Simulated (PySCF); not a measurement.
PySCF was given this input:
```python
from pyscf import gto, scf, mcscf
import numpy

mol = gto.M(
    atom='''
S    -0.000000   -0.000000   -0.078263
H     0.000000    0.000000    1.252213
''',
    basis='6-31g*',
    charge=0,
    spin=1,
    verbose=4,
)

mf = scf.ROHF(mol)
mf.kernel()
mc = mcscf.CASSCF(mf, 8, 7)
mc.fix_spin_(ss=0.75)
mc.kernel()
occ = numpy.linalg.eigvalsh(mc.fcisolver.make_rdm1(mc.ci, mc.ncas, mc.nelecas))[::-1]
ss = mc.fcisolver.spin_square(mc.ci, mc.ncas, mc.nelecas)[0]
print('natural occupations', occ.round(4), ' <S^2>', round(ss, 4))
```

Task: Give the nuclear repulsion energy at the level CASSCF(7,8)/6-31G* (PySCF).

Result: 6.3638 Eh

Task: Give the total energy at the level CASSCF(7,8)/6-31G*.

Result: -398.1118 Eh

Task: What is the computed SCF-reference Mulliken (on the basis functions themselves) charges in atom order (CASSCF(7,8)/6-31G*)?

Result: S1 -0.10, H2 0.10

These values belong to the state on which the SCF converged, which isn't shown to be the lowest.
